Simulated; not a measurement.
Effect of the nuclear size on neutral astatine, [Hg] 6p5. All-electron calculation, Dirac Kohn-Sham, PBE, spin-unpolarised, spherical densities, finite nucleus; open shells are shared between the two j in proportion to 2j + 1; Fermi nuclear charge, rms radius 5.5391 fm. Program: a radial shooting solver on a logarithmic mesh with Libxc functionals. The rms radius is varied about that value; shifts are against it.

rms radius (fm)  total energy shift (eV)  density at nucleus (e/bohr^3)  1s1/2 shift (meV)  2s1/2 shift (meV)  5s1/2 shift (meV)  6s1/2 shift (meV)  6p1/2 shift (meV)  6p3/2 shift (meV)
4.8079                             -43.6                      3.745e+06             -17200              -2700              -35.6              -5.01              0.187              0.389
5.3674                             -10.5                      3.556e+06              -4160               -652              -8.59              -1.21              0.045              0.094
5.5391                                 0                      3.503e+06              0.000              0.000              0.000              0.000              0.000              0.000
5.8327                              18.4                      3.419e+06               7270               1140               15.0               2.12             -0.079             -0.165
6.8629                              86.9                      3.166e+06              34300               5370               70.8               9.98             -0.371             -0.777

Slopes of the eigenvalues against <r^2> in GHz/fm^2, as finite differences over the two radii next to the reference (eigenvalue slopes, not the field-shift constants of lines): 1s1/2 531000, 2s1/2 83100, 5s1/2 1100, 6s1/2 154, 6p1/2 -5.76, 6p3/2 -12.0.

Timing: 5 timed runs behind this took 0.17 to 0.18 s of wall time each (median 0.17 s), on one thread (processor not recorded).
